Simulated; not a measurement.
Program: an electronic-structure code. Geometries: PBE0-D4/def2-TZVP. ΔE: electronic, gas phase. CCSD(T)/CBS is the MP2 limit (def2-TZVPP, def2-QZVPP) plus CCSD(T) − MP2 in def2-TZVPP, frozen cores. DFT in def2-TZVPP. B3LYP here is the variant with VWN-RPA as its local correlation; programs differ in this. Each species was taken in one conformer, which may not be the lowest.

Reaction (formal exchange of groups at the Al–F bond): `[OH][Al]([OH])[F]` + `CCC(C)N` → `C[CH2][Al]([OH])[OH]` + `CC(N)F`

```json
{"level": "LDA (SPW92)", "ΔE (kJ/mol)": "168.5", "difference from CCSD(T)/CBS": "-26.3"}
{"level": "r2SCAN-D4", "ΔE (kJ/mol)": "178.9", "difference from CCSD(T)/CBS": "-15.9"}
{"level": "BHLYP-D4", "ΔE (kJ/mol)": "185.1", "difference from CCSD(T)/CBS": "-9.7"}
{"level": "BLYP", "ΔE (kJ/mol)": "165.4", "difference from CCSD(T)/CBS": "-29.4"}
{"level": "r2SCAN", "ΔE (kJ/mol)": "177.8", "difference from CCSD(T)/CBS": "-17.0"}
{"level": "PBE0", "ΔE (kJ/mol)": "172.8", "difference from CCSD(T)/CBS": "-22.0"}
{"level": "B3LYP", "ΔE (kJ/mol)": "173.0", "difference from CCSD(T)/CBS": "-21.8"}
{"level": "LC-ωPBE", "ΔE (kJ/mol)": "177.4", "difference from CCSD(T)/CBS": "-17.4"}
{"level": "CCSD(T)/def2-TZVPP", "ΔE (kJ/mol)": "192.7", "difference from CCSD(T)/CBS": "-2.1"}
{"level": "HF/def2-QZVPP", "ΔE (kJ/mol)": "188.2", "difference from CCSD(T)/CBS": "-6.6"}
{"level": "CCSD(T)/CBS", "ΔE (kJ/mol)": "194.8", "difference from CCSD(T)/CBS": "0"}
```

Largest T1 diagnostic among the species: 0.012.

From r2SCAN to r2SCAN0 (25 % exact exchange), in def2-TZVPP and without D4, ΔE moves by +4.8 kJ/mol. The D4 term adds +5.5 kJ/mol with B3LYP and +3.0 kJ/mol with PBE0; it sums over pairs of atoms, weighted by their polarisabilities, and B3LYP, whose exchange is more repulsive, gets the larger term.

CCSD(T)/CBS has its own doubt, a few kJ/mol and more with outer-core shells, so smaller differences from it don't rank the levels.

Wall-clock times of runs on species here (6 to 16 atoms): LC-wPBE/def2-TZVPP single point (3 runs), 2.6 to 4.2 s each; BHLYP-D4/def2-TZVPP single point (4 runs), 2.9 to 5 s each; r2SCAN-D4/def2-TZVPP single point (4 runs), 3.2 to 6.5 s each; MP2/def2-QZVPP single point (4 runs), 11 to 35 s each; PBE0-D4/def2-TZVP vibrational analysis (4 runs), 79 s to 4 min each; CCSD(T)/def2-TZVPP single point (4 runs), 27 s to 11 min each. They ran on 2 to 4 threads of various Arm Neoverse and Intel Xeon processors (where recorded). Some hosts were shared, and the program was a development build.
